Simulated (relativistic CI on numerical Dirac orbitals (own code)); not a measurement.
**Pa XLVII: q coefficients and field-shift factors**

Calculated at this level of theory: Dirac-Coulomb-Breit CI, separate exchange-only KLI orbitals for each configuration, derivatives by finite differences, unscaled Slater integrals, QED left out (own radial code, finite nucleus).

CI space (outside the closed core [Ar] 3d10): 4s²4p⁶4d⁹, 4s²4p⁶4d⁸4f, 4s²4p⁵4d¹⁰, 4s²4p⁵4d⁹4f, 4s4p⁶4d¹⁰, 4s4p⁶4d⁹4f, 4s²4p⁶4d⁸5s, 4s²4p⁴4d¹⁰4f. Levels of other configurations are missing.

With x = (α/α₀)² − 1 an excitation energy changes as ω = ω₀ + qx; K = 2q/ω₀ is the relative enhancement. Terms are leading LS components, so labels can repeat. The field-shift factor is F = δν/δ⟨r²⟩ for the transition from the lowest level.

Lowest level 4s²4p⁶4d⁹ ²D5/2.

```
              Level  ω₀ (cm⁻¹)  q (cm⁻¹)        K  F (GHz/fm²)
    4s²4p⁶4d⁹ ²D3/2     416400    428700     2.06         29.2
 4s²4p⁶4d⁸4f ²F°5/2    2206736     13840   0.0125         79.4
 4s²4p⁶4d⁸4f ⁴P°3/2    2216984     51700   0.0466         78.5
 4s²4p⁶4d⁸4f ⁴F°7/2    2226442     22520   0.0202         80.5
4s²4p⁶4d⁸4f ²I°13/2    2254533      8544  0.00758         80.6
 4s²4p⁶4d⁸4f ²F°5/2    2261244     24750   0.0219         80.3
 4s²4p⁶4d⁸4f ⁴G°9/2    2262299     18690   0.0165         81.1
4s²4p⁶4d⁸4f ⁴H°11/2    2278677     15990    0.014         80.9
 4s²4p⁶4d⁸4f ²G°7/2    2298346     22540   0.0196         79.5
 4s²4p⁶4d⁸4f ²D°3/2    2304663     22730   0.0197         81.4
  4s²4p⁵4d¹⁰ ²P°3/2    2321873    356900    0.307         74.6
 4s²4p⁶4d⁸4f ²H°9/2    2327191     19200   0.0165         81.3
 4s²4p⁶4d⁸4f ²P°1/2    2334684     15100   0.0129         80.6
```

At this charge energies of transitions that change n are usually good to better than 1 %, and those within a shell (Δn = 0) to a few per cent.
